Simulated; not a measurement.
Results of a calculation; reference values are marked as such.
Ar III, configuration [Ne] 3s2 3p3 3d1 (not the ground configuration).

Level of theory: Dirac Kohn-Sham, revPBE, spin-unpolarised, spherical densities, finite nucleus; open shells are shared between the two j in proportion to 2j + 1; Fermi nuclear charge, rms radius 3.4274 fm (a radial shooting solver on a logarithmic mesh with Libxc functionals).

Energy parts (Ry):
| part | energy |
|---|---|
| total | -1053.86864 |
| kinetic | 1060.37427 |
| electron-nucleus | -2479.94514 |
| Hartree | 425.52783 |
| exchange-correlation | -59.82560 |

Orbitals (lengths in bohr, moments of r in powers of bohr; r(max) is where P^2 peaks; r(90%) holds 90 % of the orbital's charge):
[
 {"orbital": "1s1/2", "occ.": "2", "eigenvalue (Ry)": "-231.9600", "<r^2>": "0.009881", "r(max)": "0.05604", "r(90%)": "0.153"},
 {"orbital": "2s1/2", "occ.": "2", "eigenvalue (Ry)": "-24.27711", "<r^2>": "0.2023", "r(max)": "0.3382", "r(90%)": "0.645"},
 {"orbital": "2p1/2", "occ.": "2", "eigenvalue (Ry)": "-19.46127", "<r^2>": "0.1737", "r(max)": "0.2792", "r(90%)": "0.619"},
 {"orbital": "2p3/2", "occ.": "4", "eigenvalue (Ry)": "-19.29611", "<r^2>": "0.1758", "r(max)": "0.2811", "r(90%)": "0.623"},
 {"orbital": "3s1/2", "occ.": "2", "eigenvalue (Ry)": "-3.84659", "<r^2>": "1.998", "r(max)": "1.145", "r(90%)": "1.97"},
 {"orbital": "3p1/2", "occ.": "1", "eigenvalue (Ry)": "-2.73465", "<r^2>": "2.436", "r(max)": "1.218", "r(90%)": "2.21"},
 {"orbital": "3p3/2", "occ.": "2", "eigenvalue (Ry)": "-2.71787", "<r^2>": "2.457", "r(max)": "1.223", "r(90%)": "2.21"},
 {"orbital": "3d3/2", "occ.": "0.4", "eigenvalue (Ry)": "-1.17289", "<r^2>": "4.599", "r(max)": "1.435", "r(90%)": "3.19"},
 {"orbital": "3d5/2", "occ.": "0.6", "eigenvalue (Ry)": "-1.17196", "<r^2>": "4.606", "r(max)": "1.436", "r(90%)": "3.19"},
 {"orbital": "4s1/2", "occ.": "0", "eigenvalue (Ry)": "-1.02209", "<r^2>": "14.08", "r(max)": "3.213", "r(90%)": "5.11"},
 {"orbital": "4p1/2", "occ.": "0", "eigenvalue (Ry)": "-0.78362", "<r^2>": "18.89", "r(max)": "3.732", "r(90%)": "5.92"},
 {"orbital": "4p3/2", "occ.": "0", "eigenvalue (Ry)": "-0.78118", "<r^2>": "18.99", "r(max)": "3.744", "r(90%)": "5.94"}
]

The highest occupied level is 3d5/2 at -15.945 eV. The electron density at the nucleus is 4346 e/bohr^3. Summed over all electrons, <r^2> = 17.42 bohr^2, which gives a Langevin (diamagnetic) susceptibility term of -13.8 x 10^-6 cm^3/mol. The density falls to 0.001 e/bohr^3 at r = 3.42 bohr.

Time and hardware: the run behind this took 0.12 s on one thread (processor not recorded).
